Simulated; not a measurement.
The numbers below are computed, except where a source is named.
The neon ion Ne2+, 8 electrons, occupied as [He] 2s2 2p4. Level of theory: non-relativistic Kohn-Sham, B86b exchange with PBE correlation, spin-unpolarised, spherical densities, point nucleus (a radial shooting solver on a logarithmic mesh with Libxc functionals).

X-ray form factor f0, the Fourier transform of the density (f0(0) = 8):

sin(theta)/lambda (1/angstrom)  f0 (electrons)
0.05                                     7.908
0.1                                      7.642
0.15                                     7.230
0.2                                      6.713
0.25                                     6.135
0.3                                      5.537
0.4                                      4.408
0.5                                      3.482
0.6                                      2.794
0.8                                      1.986
1                                        1.615
1.25                                     1.382
1.5                                      1.221
2                                        0.932

The run behind this took 0.04 s of wall time on one thread (processor not recorded).
